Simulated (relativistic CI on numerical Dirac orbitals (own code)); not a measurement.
**One change at a time: Lv58+**

Base calculation: Dirac-Coulomb-Breit CI, separate exchange-only KLI orbitals for each configuration, model QED, unscaled Slater integrals.

CI space (outside the closed core [Ar] 3d10): 4s2 4p6 4d10 4f12, 4s2 4p6 4d9 4f13, 4s2 4p6 4d10 4f11 5s, 4s2 4p6 4d8 4f14, 4s2 4p6 4d10 4f10 5s2, 4s2 4p5 4d10 4f13, 4s2 4p6 4d10 4f11 5p, 4s2 4p6 4d10 4f10 5s 5p, 4s2 4p6 4d9 4f12 5s, 4s2 4p6 4d8 4f13 5s, 4s2 4p4 4d10 4f14, 4s 4p6 4d10 4f13, 4s2 4p6 4d10 4f11 5f, 4s2 4p5 4d10 4f11 5s2, 4p6 4d10 4f14, 4s 4p6 4d9 4f14. Levels of other configurations are missing.

Variants: (1) P86 correlation estimate; (2) configuration mixing switched off; (3) one mean potential for all configurations. Shifts of the energy above 4s2 4p6 4d10 4f12 3H_6, in eV, for the lowest level and the first level of each name with at least 55 % of one term (blank where a level changes its place among those of its configuration and J or its character, or is not in the variant):

```
                     Level     Base    Δ(1)    Δ(2)    Δ(3)
    4s2 4p6 4d10 4f12 3H_6    0.000   0.000   0.000   0.000
    4s2 4p6 4d10 4f12 3F_4    2.163   0.000  +0.229  +0.001
    4s2 4p6 4d10 4f12 3H_5   45.658   0.000  -0.020  -0.035
    4s2 4p6 4d10 4f12 3F_3   49.411   0.000  +0.171  -0.035
    4s2 4p6 4d10 4f12 3P_2   57.215   0.000  +0.383  -0.034
    4s2 4p6 4d10 4f12 1I_6   58.608   0.000  +0.015  -0.035
    4s2 4p6 4d10 4f12 3P_1   62.527   0.000  +0.513  -0.034
    4s2 4p6 4d10 4f12 3H_4   93.921   0.000  +0.051  -0.070
4s2 4p6 4d10 4f11 5s 5I°_8  484.808  +1.529  +0.001  -0.466
4s2 4p6 4d10 4f11 5s 3D°_3  504.951  +1.529  +0.613  -0.536
4s2 4p6 4d10 4f11 5s 5I°_7  530.780  +1.529  -0.003  -0.327
4s2 4p6 4d10 4f11 5s 3P°_0  546.330  +1.529  +0.532  -0.392
4s2 4p6 4d10 4f11 5s 3I°_6  547.542  +1.529  +0.152  -0.387
    4s2 4p6 4d9 4f13 3H°_6  548.197  +0.126  -0.107  +0.066
```

At this charge energies of transitions that change n are usually good to better than 1 %, and those within a shell (Δn = 0) to a few per cent.

Ionisation energy from the two ground configurations alone: base 3657.5 eV; P86 correlation estimate 3659.96 eV.

LS names give the leading component of a level, which can be under half, so a name can repeat, a term be missing and a line seem to break the LS rules.

Timing: 4 timed runs behind this took 3.2 to 3.9 s of wall time each, on one thread (processor not recorded).
